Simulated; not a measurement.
A set of 12 reactions (ligand exchange), with CCSD(T)/CBS values in kJ/mol:

```json
{"reaction": "`[OH][Al]([F])[Br]` + HCl → `[OH][Al]([Cl])[Br]` + H–F", "ΔE": "18.7"}
{"reaction": "`BCSBO` + `OC[SiH](F)F` → `BOC[SiH](F)F` + `CSBO`", "ΔE": "-118.8"}
{"reaction": "`[F][Zr]([SH])([Cl])[Cl]` + `CNC` → `C[N](C)[Zr]([F])([SH])[Cl]` + HCl", "ΔE": "63.6"}
{"reaction": "`ClB[TeH]` + PH₃ → `P[TeH]` + `BCl`", "ΔE": "33.0"}
{"reaction": "`C[Si](F)(F)[SnH3]` + `CCO` → `CC[O][SnH3]` + `C[SiH](F)F`", "ΔE": "-7.3"}
{"reaction": "`ClB1O[SiH2]1` + NH₃ → `NB1O[SiH2]1` + HCl", "ΔE": "-22.1"}
{"reaction": "`[F][Ge]([F])([F])[SiH3]` + NH₃ → `N[SiH3]` + `[F][GeH]([F])[F]`", "ΔE": "-14.8"}
{"reaction": "`FCO[SiH3]` + `[AlH2][SeH]` → `[AlH2][Se][SiH3]` + `OCF`", "ΔE": "15.0"}
{"reaction": "`O[SiH2][SiH](O)S` + `[SH][GeH3]` → `O[SiH2][S][GeH3]` + `O[SiH2]S`", "ΔE": "-85.4"}
{"reaction": "`B[Si](C)(F)[SiH3]` + HCl → `B[Si](C)(F)Cl` + SiH₄", "ΔE": "-117.3"}
{"reaction": "`CB(O)F` + CH₃OH → `COB(C)F` + H₂O", "ΔE": "0.2"}
{"reaction": "`C/C=C(\\O)[SiH3]` + `N=C[SeH]` → `[SiH3]/N=C\\[SeH]` + `C/C=C/O`", "ΔE": "-51.2"}
```

Program: an electronic-structure code. Geometries: PBE0-D4/def2-TZVP. ΔE: electronic, gas phase. CBS: MP2 limit from def2 TZ/QZ plus the TZ coupled-cluster correction, frozen cores. This one scheme is used for every species. Double bonds are as drawn, so ΔE can hold a change between cis and trans. Functionals use def2-TZVPP. B3LYP here is the variant with VWN-RPA as its local correlation; programs differ in this. def2 core potentials past Kr. For Br, Ge, Se, Sn, Te, Zr outer-core shells are correlated without core-valence functions, which leaves a few kJ/mol of doubt a bond. Scalar relativity is left out up to krypton. Each species was taken in one conformer, which may not be the lowest. Close contacts that the SMILES don't draw, and that count in the energies: S···B 2.14 Å in `BCSBO`.

(1) Give the mean, mean absolute and largest difference (level minus CCSD(T)/CBS, kJ/mol) for: r2SCAN-D4, PBE0-D4, B3LYP-D4, ωB97M-V, PBE0, B3LYP, MP2/def2-TZVPP, SCS-MP2/def2-TZVPP, CCSD(T)/def2-TZVPP, HF/def2-QZVPP, SCS-MP2/def2-QZVPP, HF/CBS(def2), MP2/CBS(def2), CCSD/CBS(def2). (An estimate is asked.)

The largest T1 diagnostic in the set is 0.017, for `[F][Zr]([SH])([Cl])[Cl]` (customary mark 0.02).

CCSD(T)/CBS is a level of theory with its own doubt, and the functionals carry their triple-zeta basis error, so these figures describe this set and don't rank the functionals.

Results:

(1) Computed: 
```json
{"level": "r2SCAN-D4", "mean": "2.9", "mean absolute": "3.9", "largest": "7.9"}
{"level": "PBE0-D4", "mean": "4.3", "mean absolute": "7.1", "largest": "18.0"}
{"level": "B3LYP-D4", "mean": "1.0", "mean absolute": "4.9", "largest": "-9.9"}
{"level": "ωB97M-V", "mean": "0.7", "mean absolute": "3.2", "largest": "7.5"}
{"level": "PBE0", "mean": "4.8", "mean absolute": "6.9", "largest": "17.1"}
{"level": "B3LYP", "mean": "1.9", "mean absolute": "7.3", "largest": "-16.1"}
{"level": "MP2/def2-TZVPP", "mean": "-2.5", "mean absolute": "4.8", "largest": "-10.2"}
{"level": "SCS-MP2/def2-TZVPP", "mean": "-2.9", "mean absolute": "5.8", "largest": "-12.4"}
{"level": "CCSD(T)/def2-TZVPP", "mean": "0.6", "mean absolute": "2.7", "largest": "-5.9"}
{"level": "HF/def2-QZVPP", "mean": "-5.8", "mean absolute": "17.3", "largest": "-44.0"}
{"level": "SCS-MP2/def2-QZVPP", "mean": "-3.4", "mean absolute": "5.3", "largest": "-11.3"}
{"level": "HF/CBS(def2)", "mean": "-5.8", "mean absolute": "17.5", "largest": "-44.1"}
{"level": "MP2/CBS(def2)", "mean": "-3.1", "mean absolute": "4.6", "largest": "-10.3"}
{"level": "CCSD/CBS(def2)", "mean": "-0.6", "mean absolute": "2.2", "largest": "-6.7"}
```

Wall times of runs on species here (2 to 14 atoms): PBE0-D4/def2-TZVPP single point (44 runs), 0.15 to 6 s each on 2 to 4 threads, plus one NVIDIA H100 GPU for one of the runs; r2SCAN-D4/def2-TZVPP single point (44 runs), 0.45 to 10 s each on 2 to 4 threads, plus one NVIDIA H100 GPU for one of the runs; wB97M-V/def2-TZVPP single point (44 runs), 0.55 to 23 s each on 2 to 4 threads, plus one NVIDIA H100 GPU for one of the runs; CCSD(T)/def2-QZVPP single point (10 runs), 0.75 to 87 s each on 2 to 4 threads, plus one NVIDIA H100 GPU for one of the runs; PBE0-D4/def2-TZVP relaxation (44 runs), 0.65 s to 2.2 min each on 2 to 4 threads, plus one NVIDIA H100 GPU for 2 of the runs; PBE0-D4/def2-TZVP vibrational analysis (34 runs), 0.8 s to 2.9 min each on 2 to 4 threads, plus one NVIDIA H100 GPU for one of the runs. They ran on various AMD EPYC, Arm Neoverse and Intel Xeon processors (where recorded). Some hosts and some GPUs were shared with other jobs. The program was a development build.
